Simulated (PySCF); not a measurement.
Electron correlation in O+ (oxygen, charge +1)

[He] 2s1 2p4, high-spin 4P determinant (an excited configuration). All numbers are calculated (PySCF 2.14, the spin-free X2C one-electron Hamiltonian (Gaussian nucleus), in dyall-acv3z). Frozen: 1s2; 5 electrons correlated; the 18 highest virtual orbitals of each spin left out.

| level | correlation energy (mhartree) |
| --- | --- |
| CCSD | -116.94 |
| (T) | -2.35 |
| CCSD(T) | -119.29 |

Diagnostics: T1 = 0.0066, D1 = 0.0145, largest double amplitude 0.058.

Cost of the coupled-cluster step: of the order of 5 core-seconds, for 5 correlated electrons.

Iterations:

```
CC2 = 0
CCSD nocc = (np.int64(4), np.int64(1)), nmo = (57, 57)
frozen orbitals [[0, 58, 59, 60, 61, 62, 63, 64, 65, 66, 67, 68, 69, 70, 71, 72, 73, 74, 75], [0, 58, 59, 60, 61, 62, 63, 64, 65, 66, 67, 68, 69, 70, 71, 72, 73, 74, 75]]
max_cycle = 100
direct = 0
conv_tol = 1e-08
conv_tol_normt = 1e-06
diis_space = 8
diis_start_cycle = 0
Init t2, MP2 energy = -0.0997466334309588
Init E_corr(UCCSD) = -0.0997466334317084
cycle = 1  E_corr(UCCSD) = -0.111466417486858  dE = -0.0117197841  norm(t1,t2) = 0.0333781
cycle = 2  E_corr(UCCSD) = -0.114361178565632  dE = -0.00289476108  norm(t1,t2) = 0.0169397
cycle = 3  E_corr(UCCSD) = -0.116978211673606  dE = -0.00261703311  norm(t1,t2) = 0.0100387
cycle = 4  E_corr(UCCSD) = -0.116884999223467  dE = 9.32124501e-05  norm(t1,t2) = 0.00239756
cycle = 5  E_corr(UCCSD) = -0.116946312478885  dE = -6.13132554e-05  norm(t1,t2) = 0.000859732
cycle = 6  E_corr(UCCSD) = -0.116942772371246  dE = 3.54010764e-06  norm(t1,t2) = 0.000411222
cycle = 7  E_corr(UCCSD) = -0.116941418451792  dE = 1.35391945e-06  norm(t1,t2) = 0.00214069
cycle = 8  E_corr(UCCSD) = -0.116941081994028  dE = 3.36457764e-07  norm(t1,t2) = 0.000151836
cycle = 9  E_corr(UCCSD) = -0.116942833861927  dE = -1.7518679e-06  norm(t1,t2) = 3.29178e-05
cycle = 10  E_corr(UCCSD) = -0.116942040392507  dE = 7.9346942e-07  norm(t1,t2) = 1.1167e-05
cycle = 11  E_corr(UCCSD) = -0.116941705378104  dE = 3.35014403e-07  norm(t1,t2) = 4.89999e-06
cycle = 12  E_corr(UCCSD) = -0.116941815010263  dE = -1.09632159e-07  norm(t1,t2) = 1.73045e-06
cycle = 13  E_corr(UCCSD) = -0.116941908069508  dE = -9.30592442e-08  norm(t1,t2) = 4.92948e-07
cycle = 14  E_corr(UCCSD) = -0.116941917943875  dE = -9.87436756e-09  norm(t1,t2) = 1.38711e-07
UCCSD converged
E(UCCSD) = -73.99714392351993  E_corr = -0.1169419179438751
UCCSD(T) correction = -0.00234770325058228
```
